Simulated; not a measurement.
All-electron atom: Po1.5+ in [Hg] 6p(up 1.5, down 1) (fractional occupations, a model configuration). Method: scalar-relativistic Kohn-Sham, LDA (Slater exchange, Perdew-Wang correlation), spin-polarised, spherical densities, finite nucleus; Fermi nuclear charge, rms radius 5.5628 fm; computed with a radial shooting solver on a logarithmic mesh with Libxc functionals.

Normalised radial functions P(r) = r R(r), r in bohr:

r,5d up,5d down,6s down
0.001722,0.0001,0.0001,0.0578
0.002333,0.0001,0.0001,0.0689
0.003162,0.0003,0.0003,0.0801
0.004286,0.0007,0.0007,0.0896
0.005808,0.0015,0.0015,0.0948
0.007809,0.0032,0.0032,0.0916
0.01058,0.0070,0.0070,0.0748
0.01434,0.0149,0.0149,0.0395
0.01944,0.0311,0.0311,-0.0157
0.02634,0.0618,0.0619,-0.0824
0.03542,0.1138,0.1139,-0.1348
0.048,0.1951,0.1953,-0.1367
0.06506,0.2951,0.2954,-0.0519
0.08817,0.3693,0.3698,0.0996
0.1195,0.3316,0.3320,0.2040
0.1607,0.1104,0.1105,0.1209
0.2177,-0.2632,-0.2635,-0.1390
0.2951,-0.5339,-0.5345,-0.2898
0.3999,-0.3939,-0.3943,-0.0631
0.542,0.1751,0.1754,0.3398
0.7345,0.7991,0.8000,0.3898
0.9876,1.0497,1.0508,-0.0674
1.338,0.8660,0.8661,-0.6392
1.814,0.4921,0.4907,-0.8375
2.458,0.1921,0.1906,-0.6218
3.332,0.0479,0.0473,-0.2866
4.479,0.0071,0.0070,-0.0805
6.071,0.0005,0.0004,-0.0112
8.228,0.0000,0.0000,-0.0007

5d up: eigenvalue -46.685 eV, 2 radial nodes at r = 0.177, 0.500 bohr, <r> = 1.17 bohr, 90 % of the charge inside 1.75 bohr. 5d down: eigenvalue -46.613 eV, 2 radial nodes at r = 0.177, 0.500 bohr, <r> = 1.17 bohr, 90 % of the charge inside 1.75 bohr. 6s down: eigenvalue -29.569 eV, 5 radial nodes at r = 0.0180, 0.0727, 0.187, 0.419, 0.955 bohr, <r> = 1.99 bohr, 90 % of the charge inside 2.87 bohr.

Timing: the run behind this needed 0.38 s on one thread (processor not recorded).
